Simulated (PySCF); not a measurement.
**Trend along the halogens: MNa molecules**

HF with double-zeta basis sets in PySCF, for the lowest determinant that a PBE0 search found; no spin–orbit coupling. De refers to high-spin ground-configuration atoms. A positive dipole means M(−)Na(+).

| M | basis | reference | state (unpaired electrons) | Re (Å) | ωe (cm⁻¹) | De (eV) | μ (D) |
| --- | --- | --- | --- | --- | --- | --- | --- |
| F | def2-SVPD | RHF | singlet (closed shell) | 1.934 | 547 | 3.12 | 8.55 |
| Cl | def2-SVP | RHF | singlet (closed shell) | 2.359 | 386 | 3.00 | 8.92 |
| Br | pcseg-1 | RHF | singlet (closed shell) | 2.538 | 298 | 2.81 | 9.67 |
| I | def2-SVP | RHF | singlet (closed shell) | 2.760 | 249 | 2.44 | 9.88 |
| At | def2-SVP | RHF | singlet (closed shell) | 2.838 | 232 | 2.19 | 9.69 |

The shortest bond is that of NaF (1.934 Å), the longest that of NaAt (2.838 Å).

The rows differ in basis set, which adds steps of its own.

Down a group the atoms grow and get heavier, so bonds lengthen and wavenumbers fall; this series shows no clear exception.

Spin–orbit coupling is left out, which matters for elements this heavy, above all for dissociation energies. Where the molecule has an RHF reference, its open-shell atoms are computed with UHF. Hartree–Fock leaves out correlation, which carries a large part of most bond energies and some tenths to 1 eV of ionisation energies.
